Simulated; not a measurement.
Input:
A basis named .json is the Basis Set Exchange file of that set.

Input:
```yaml
crystal:
  periodic: [false, false, false]
  atoms:
    - {symbol: F, position_ang: [1.62366939, -0.70877126, 0.00655208]}
    - {symbol: C, position_ang: [0.62960353, 0.19732856, -0.01250073]}
    - {symbol: C, position_ang: [-0.62960353, -0.19732856, 0.01250073]}
    - {symbol: F, position_ang: [-1.62366939, 0.70877126, -0.00655208]}
    - {symbol: H, position_ang: [0.96175387, 1.22502656, -0.04851780]}
    - {symbol: H, position_ang: [-0.96175387, -1.22502656, 0.04851780]}
basis:
  gaussian:
    orbitals: aug-cc-pVTZ
    fitting: {mean_field: def2-universal-jkfit, correlation: aug-cc-pVTZ-RIFIT.json}
magnetization: {spin_polarized: true, initial_magnetization: 2}
correlation: {method: mp2, electrons: outside_noble_gas}
```

### Question
Predict the final energy.

### Answer
-276.49533 Eh (RI-MP2/aug-cc-pVTZ). The basis has 230 functions.

This state (charge 0, triplet) is run at the relaxed geometry of the species with charge 0 and multiplicity 1, and is a spin state other than that species' own.
